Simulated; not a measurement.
`BSBS` + CH₃NH₂ → `CNBS` + `BS`  (ligand exchange at a B–S bond)

Program: an electronic-structure code. Geometries: PBE0-D4/def2-TZVP. ΔE: electronic, gas phase. CCSD(T)/CBS adds triple-zeta CCSD(T) − MP2 to the extrapolated MP2 energy (def2 sets, frozen cores). This one scheme is used for every species. DFT in def2-TZVPP. Each species was taken in one conformer, which may not be the lowest.

Q: Is it downhill or uphill in electronic energy at CCSD(T)/CBS, and by how much? (An estimate is asked.)

A: the program gave: Downhill: ΔE = -16.1 kcal/mol.

Q: What do these levels give: revPBE-D4, BLYP-D4, BHLYP-D4, ωB97X-V, HF/def2-SVP, MP2/def2-SVP? (An estimate is asked.)

A: Computed: revPBE-D4 -15.5, BLYP-D4 -17.3, BHLYP-D4 -17.5, ωB97X-V -17.1, HF/def2-SVP -19.7, MP2/def2-SVP -19.1 kcal/mol.

Largest T1 diagnostic among the species: 0.015.

At CCSD(T), def2-SVP lies −3.6 kcal/mol from the extrapolated value and def2-TZVPP −0.6 kcal/mol. In def2-TZVPP, CCSD(T) changes the Hartree–Fock value by +0.9 kcal/mol (the triples alone add +0.4 kcal/mol) and MP2 changes it by +1.8 kcal/mol.

Wall-clock times of runs on species here: PBE0-D4/def2-TZVP vibrational analysis (4 runs), 8 s to 2.4 min each. They ran on 2 threads of various AMD EPYC, Arm Neoverse and Intel Xeon processors (where recorded). Some shared hosts; development build.
